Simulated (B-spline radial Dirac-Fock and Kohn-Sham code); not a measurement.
6s photoionisation of Ra⁷⁺ near threshold

System: radium as Ra⁷⁺, configuration 1s2 2s2 2p6 3s2 3p6 3d10 4s2 4p6 4d10 4f14 5s2 5p6 5d10 6s2 6p1. The computed 6s threshold is 111.8 eV; without correlation, outer thresholds are uncertain by 1 to 2 eV. With an open shell the threshold is an average over the terms of the final ion.

Method: a relativistic central-field model (Hartree-Slater potential of the initial state, Latter tail, multipole expansion of the photon field, Dirac-Fock thresholds). Computed with a radial finite-basis atomic code. Interchannel coupling and autoionising resonances are not included, so magnitudes near threshold are approximate.

```
kinetic energy (eV)  σ (Mb)     β
                1.5  0.0602  0.49
                1.9  0.0601  0.49
                2.3  0.0599  0.50
                2.9  0.0597  0.51
                3.7  0.0594  0.52
                4.6  0.0590  0.54
                5.7  0.0586  0.56
                7.2  0.0581  0.58
                9.0  0.0574  0.60
               11.2  0.0563  0.63
               14.0  0.0547  0.66
               17.5  0.0527  0.68
               21.9  0.0509  0.71
               27.4  0.0501  0.77
               34.2  0.0489  0.85
               42.8  0.0461  0.91
               53.5  0.0440  1.00
               66.9  0.0410  1.07
               83.7  0.0375  1.16
              104.7  0.0336  1.24
              130.9  0.0292  1.31
              163.6  0.0246  1.36
              204.6  0.0204  1.42
              255.8  0.0168  1.47
              319.9  0.0137  1.52
              400.0  0.0110  1.58
```

The cross section shows no minimum in this range. It is largest at the lowest energy, 0.0602 Mb. β ranges from 0.49 (at 1.5 eV) to 1.58.

Run: 7.7 s of CPU time on 1 thread of Neoverse-V1 (shared host), peak memory 0.42 GiB.
